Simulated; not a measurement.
input.yaml

```yaml
crystal:
  periodic: [false, false, false]
  atoms:
    - { symbol: Si, position_ang: [-0.487099, -0.370978, -0.676903] }
    - { symbol: F, position_ang: [1.638361, -0.113934, -0.459056] }
    - { symbol: H, position_ang: [-0.163728, -1.147446, -1.917362] }
    - { symbol: H, position_ang: [-2.001974, -0.185221, -0.791064] }
    - { symbol: Si, position_ang: [0.023366, -1.083359, 1.490223] }
    - { symbol: H, position_ang: [1.074789, 1.073152, -0.717608] }
    - { symbol: "N", position_ang: [0.011786, 1.464814, -0.90275] }
    - { symbol: H, position_ang: [0.441135, 0.148158, 2.256705] }
    - { symbol: H, position_ang: [-1.150584, -1.67618, 2.234899] }
    - { symbol: H, position_ang: [1.145921, -2.076788, 1.491136] }
    - { symbol: H, position_ang: [-0.176403, 1.870603, -1.828998] }
    - { symbol: H, position_ang: [-0.35557, 2.097179, -0.179424] }
magnetization:
  spin_polarized: true
basis:
  gaussian: { orbitals: def2-SVP }
hamiltonian:
  xc: pbe
phonons: {}
```

Launched with:

```bash
$ dft run input.yaml --threads 4 --pin off --max-ram 5120MiB --backend cpu --events-out ev --progress --plain --runs-dir out
```

Hardware: 4 threads of Arm Neoverse N1, with other jobs on the host.

Question: Roughly how long does this run take, and how much memory?

Answer: 110 s, with a peak of 0.17 GiB, for 0 ionic steps.
